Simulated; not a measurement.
The numbers below are computed, except where a source is named.
Spin polarisation of the 6d5 shell in Bh. Start: [Rn] 5f14 6d(up 2.5, down 2.5) 7s2; electrons of 6d are moved from spin down to spin up, other shells keep equal spins. Level of theory: scalar-relativistic Kohn-Sham, r2SCAN, spin-polarised, spherical densities, finite nucleus; meta-GGA in the generalised Kohn-Sham scheme; Fermi nuclear charge, rms radius of each element as measured or else 0.836 A^(1/3) + 0.57 fm (a radial shooting solver on a logarithmic mesh with Libxc functionals).

| moment (Bohr magnetons) | E - E(0) (eV) | e(6d up) (eV) | e(6d down) (eV) | 7s down minus up (eV) | 5f down minus up (eV) | 6p down minus up (eV) |
|---|---|---|---|---|---|---|
| 0 | 0.000 | -4.480 | -4.480 | 0.000 | 0.000 | 0.000 |
| 1 | -0.181 | -4.822 | -4.098 | 0.553 | 0.108 | 0.563 |
| 2 | -0.723 | -5.119 | -3.676 | 1.092 | 0.216 | 1.119 |
| 3 | -1.623 | -5.365 | -3.210 | 1.607 | 0.324 | 1.659 |
| 4 | -2.880 | -5.557 | -2.674 | 2.101 | 0.432 | 2.180 |
| 5 | -4.507 | -5.704 | -2.105 | 2.665 | 0.541 | 2.692 |

At moment 5 the spin-polarisation energy is -4.507 eV and the 6d exchange splitting 3.599 eV, that is 0.720 eV per Bohr magneton; E = -I m^2/4 would give I = 0.721 eV.

Run times: 6 timed runs behind this took 0.42 to 0.45 s of wall time each (median 0.44 s), on one thread (processor not recorded).
